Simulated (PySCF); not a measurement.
A parent and its derivatives

Method used: TDDFT wB97X-D/def2-SVPD, vertical, gas phase, core orbitals frozen in the response in PySCF. Geometries: PBE0-D3(BJ)/def2-SVP; one conformer of each isolated species. Triplets are in the Tamm–Dancoff approximation. 'Strongest' means the level of largest summed f among the lowest 10 singlets; it needn't be the same kind of state in each.

Parent: `BN(C)C`, with lowest singlet excitation energy 7.11 eV, mean static polarisability 50.8 au, lowest triplet energy 5.35 eV, oscillator strength of the strongest level 0.29. Its spectrum: 7.11 eV (f 0.288); 7.22 eV (f 0.006); 7.26 eV (f 0.000); 8.54 eV (f 0.000); 8.54 eV (f 0.055).

Question: How do these changes move the values? H on B replaced by 2-thienyl (`CN(C)Bc1cccs1`); H on B replaced by OSiMe3 (`CN(C)BO[Si](C)(C)C`); H on B replaced by propynyl (`CC#CBN(C)C`); H on B replaced by CH2OCH3 (`COCBN(C)C`).

Answer: 

| change | SMILES | Δ S1 (eV) | Δ α (au) | Δ T1 (eV) | Δ f (strongest) |
| --- | --- | --- | --- | --- | --- |
| H on B replaced by 2-thienyl | CN(C)Bc1cccs1 | -1.99 | +63.2 | -1.81 | +0.04 |
| H on B replaced by OSiMe3 | CN(C)BO[Si](C)(C)C | -0.54 | +62.6 | +0.51 | +0.02 |
| H on B replaced by propynyl | CC#CBN(C)C | -1.95 | +37.2 | -0.97 | +0.07 |
| H on B replaced by CH2OCH3 | COCBN(C)C | -0.16 | +29.3 | +0.20 | +0.03 |

S1 falls most with H on B replaced by 2-thienyl (-1.99 eV); all changes lower it. S1 is simply the lowest singlet of each species and needn't be the same kind of state throughout. Over these 4 changes the shifts of S1 and of the HOMO–LUMO gap correlate with r = 0.88.

Lowest levels of each derivative:
- `CN(C)Bc1cccs1`: 5.11 eV (f 0.333); 5.51 eV (f 0.067); 6.45 eV (f 0.076)
- `CN(C)BO[Si](C)(C)C`: 6.57 eV (f 0.009); 7.02 eV (f 0.304); 7.57 eV (f 0.002)
- `CC#CBN(C)C`: 5.15 eV (f 0.000); 5.71 eV (f 0.212); 6.53 eV (f 0.001)
- `COCBN(C)C`: 6.95 eV (f 0.012); 7.14 eV (f 0.322); 7.29 eV (f 0.017)


Cost: 5 timed runs behind this (TDDFT wB97X-D/def2-SVPD; inputs of 12 to 25 atoms) took 36 s to 8.8 min of wall time each (median 3.9 min), on one thread of various Arm Neoverse and Intel Xeon processors. The hosts were shared with other jobs, which can slow a run.
